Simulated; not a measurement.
Results of a calculation; reference values are marked as such.
Fr2+, 85 electrons, occupied as [Hg] 6p5 (the NIST ground configuration). Code: a radial shooting solver on a logarithmic mesh with Libxc functionals. Model: scalar-relativistic Kohn-Sham, PBE, spin-polarised, spherical densities, finite nucleus; open shells are filled with parallel spins first (spin-orbit coupling, left out, can overturn this in heavy ions); Fermi nuclear charge, rms radius 5.6951 fm; hard spherical wall at 20 bohr.

Normalised radial functions P(r) = r R(r), r in bohr:

r	5p down	5d down	6p down
0.0007925	0.0027	0.0000	0.0010
0.0009301	0.0036	0.0000	0.0013
0.001083	0.0045	0.0000	0.0017
0.001271	0.0059	0.0000	0.0022
0.001491	0.0076	0.0001	0.0029
0.00175	0.0099	0.0001	0.0037
0.002053	0.0128	0.0001	0.0048
0.00241	0.0165	0.0002	0.0062
0.002805	0.0210	0.0003	0.0079
0.003292	0.0271	0.0004	0.0101
0.003863	0.0348	0.0006	0.0130
0.004533	0.0446	0.0010	0.0167
0.00532	0.0569	0.0015	0.0213
0.006243	0.0722	0.0023	0.0270
0.007268	0.0901	0.0034	0.0337
0.008529	0.1129	0.0051	0.0422
0.01001	0.1401	0.0077	0.0523
0.01175	0.1718	0.0115	0.0642
0.01378	0.2077	0.0171	0.0776
0.01618	0.2467	0.0253	0.0922
0.01898	0.2865	0.0369	0.1070
0.0221	0.3217	0.0523	0.1201
0.02593	0.3509	0.0744	0.1310
0.03043	0.3650	0.1039	0.1362
0.03571	0.3553	0.1421	0.1324
0.04191	0.3127	0.1894	0.1163
0.04918	0.2299	0.2448	0.0852
0.05725	0.1119	0.3017	0.0409
0.06719	-0.0479	0.3595	-0.0189
0.07885	-0.2256	0.4043	-0.0853
0.09253	-0.3885	0.4211	-0.1458
0.1086	-0.4930	0.3929	-0.1839
0.1274	-0.4938	0.3051	-0.1826
0.1483	-0.3710	0.1610	-0.1347
0.1741	-0.1153	-0.0448	-0.0371
0.2043	0.2196	-0.2754	0.0888
0.2397	0.5378	-0.4801	0.2052
0.2813	0.7227	-0.5984	0.2669
0.3301	0.6812	-0.5783	0.2383
0.3843	0.4082	-0.4107	0.1209
0.451	-0.0660	-0.0969	-0.0683
0.5293	-0.6018	0.2974	-0.2638
0.6211	-1.0453	0.6858	-0.3920
0.7289	-1.2800	0.9821	-0.3951
0.8553	-1.2691	1.1268	-0.2552
1.004	-1.0621	1.1066	-0.0024
1.169	-0.7772	0.9643	0.2816
1.371	-0.4825	0.7430	0.5533
1.609	-0.2564	0.5101	0.7370
1.888	-0.1153	0.3110	0.8021
2.216	-0.0431	0.1668	0.7517
2.601	-0.0131	0.0775	0.6174
3.027	-0.0034	0.0322	0.4550
3.553	-0.0006	0.0107	0.2909
4.169	-0.0001	0.0029	0.1616
4.893	0.0000	0.0006	0.0762
5.742	0.0000	0.0001	0.0298
6.738	0.0000	0.0000	0.0094
7.844	0.0000	0.0000	0.0025
9.205	0.0000	0.0000	0.0005
10.8	0.0000	0.0000	0.0001
12.68	0.0000	0.0000	0.0000

5p down: eigenvalue -159.68 eV, 3 radial nodes at r = 0.0642, 0.184, 0.442 bohr, <r> = 0.847 bohr, 90 % of the charge inside 1.21 bohr. 5d down: eigenvalue -73.647 eV, 2 radial nodes at r = 0.169, 0.470 bohr, <r> = 1.03 bohr, 90 % of the charge inside 1.52 bohr. 6p down: eigenvalue -26.432 eV, 4 radial nodes at r = 0.0641, 0.183, 0.427, 1.01 bohr, <r> = 2.15 bohr, 90 % of the charge inside 3.11 bohr.

Timing: the calculation behind this took 0.39 s on one thread (processor not recorded).
